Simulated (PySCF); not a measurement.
C7H8, charge +1, doublet, at a GFN2-xTB geometry (a state made from the parent by changing its charge; the spin is typed, not shown lowest), with bond 8-1 at 1.4 times its length. Base run: CASSCF(5,7)/STO-3G (PySCF).

PySCF was given this input:
```python
from pyscf import gto, scf, mcscf
import numpy

mol = gto.M(
    atom='''
C    -2.366530   -0.088812    0.075370
C    -0.910108   -0.043246   -0.045476
C    -0.140973   -1.225889    0.120750
C     1.226722   -1.153665    0.206655
C     1.867173    0.080875    0.018153
C     1.126048    1.261590   -0.146228
C    -0.242048    1.195319   -0.233187
H    -2.969119    1.245743    0.501379
H    -2.711748   -0.903599    0.712469
H    -2.774286   -0.305433   -0.925021
H    -0.646111   -2.176311    0.213291
H     1.811709   -2.045368    0.374759
H     2.944586    0.111898   -0.076851
H     1.634606    2.208806   -0.245315
H    -0.823503    2.088536   -0.409219
''',
    basis='sto-3g',
    charge=1,
    spin=1,
    verbose=4,
)

mf = scf.ROHF(mol)
mf.kernel()
mc = mcscf.CASSCF(mf, 7, 5)
mc.fix_spin_(ss=0.75)
mc.kernel()
occ = numpy.linalg.eigvalsh(mc.fcisolver.make_rdm1(mc.ci, mc.ncas, mc.nelecas))[::-1]
ss = mc.fcisolver.spin_square(mc.ci, mc.ncas, mc.nelecas)[0]
print('natural occupations', occ.round(4), ' <S^2>', round(ss, 4))
```

Variants of this job, named by their change:

```json
[
 {"change": "base", "ΔE vs base (kcal/mol)": "0.000", "natural occupations": "1.92 1.90 1.00 0.08 0.08 0.02 0.00", "<S^2> of the state": "0.75", "outcome": "converged"},
 {"change": "active space = 3 electrons, 5 orbitals", "ΔE vs base (kcal/mol)": "(withheld)", "natural occupations": "(withheld)", "<S^2> of the state": "0.75", "outcome": "converged"},
 {"change": "state_average = 2 states", "ΔE vs base (kcal/mol)": "-", "natural occupations": "-", "<S^2> of the state": "-", "outcome": "not converged"},
 {"change": "conv_tol = 1e-5", "ΔE vs base (kcal/mol)": "0.006", "natural occupations": "1.92 1.90 1.00 0.08 0.07 0.02 0.00", "<S^2> of the state": "0.75", "outcome": "converged"},
 {"change": "active space = 5 electrons, 4 orbitals", "ΔE vs base (kcal/mol)": "29.75", "natural occupations": "2.00 1.90 1.01 0.09", "<S^2> of the state": "0.75", "outcome": "converged"},
 {"change": "solver = newton", "ΔE vs base (kcal/mol)": "7.81", "natural occupations": "1.93 1.92 0.99 0.08 0.05 0.02 0.01", "<S^2> of the state": "0.75", "outcome": "converged"},
 {"change": "correction = SC-NEVPT2", "ΔE vs base (kcal/mol)": "-214.5", "natural occupations": "1.92 1.90 1.00 0.08 0.08 0.02 0.00", "<S^2> of the state": "0.75", "outcome": "converged"},
 {"change": "active space = 5 electrons, 6 orbitals", "ΔE vs base (kcal/mol)": "(withheld)", "natural occupations": "(withheld)", "<S^2> of the state": "0.75", "outcome": "converged"},
 {"change": "active space = 3 electrons, 3 orbitals", "ΔE vs base (kcal/mol)": "31.03", "natural occupations": "1.90 1.00 0.10", "<S^2> of the state": "0.75", "outcome": "converged"},
 {"change": "active space = 7 electrons, 6 orbitals", "ΔE vs base (kcal/mol)": "8.37", "natural occupations": "2.00 1.93 1.88 1.02 0.11 0.07", "<S^2> of the state": "0.75", "outcome": "converged"},
 {"change": "orbitals = fixed (CASCI)", "ΔE vs base (kcal/mol)": "(withheld)", "natural occupations": "(withheld)", "<S^2> of the state": "0.75", "outcome": "converged"}
]
```

Q: Some entries are withheld; supply them.

A: 
- active space = 3 electrons, 5 orbitals, ΔE vs base (kcal/mol): 24.67
- active space = 3 electrons, 5 orbitals, natural occupations: 1.90 1.00 0.08 0.02 0.00
- active space = 5 electrons, 6 orbitals, ΔE vs base (kcal/mol): 0.80
- active space = 5 electrons, 6 orbitals, natural occupations: 1.92 1.90 1.00 0.08 0.08 0.02
- orbitals = fixed (CASCI), ΔE vs base (kcal/mol): 15.57
- orbitals = fixed (CASCI), natural occupations: 1.94 1.94 0.99 0.06 0.05 0.02 0.01

Active orbitals are taken around the Fermi level unless the row says otherwise; CASSCF can end in different local minima, and two programs can end on different orbitals. State-averaged rows give the lowest state.

Open shells are given as the SCF converged; they aren't shown to be the lowest states, and a large step between rows can be another state.
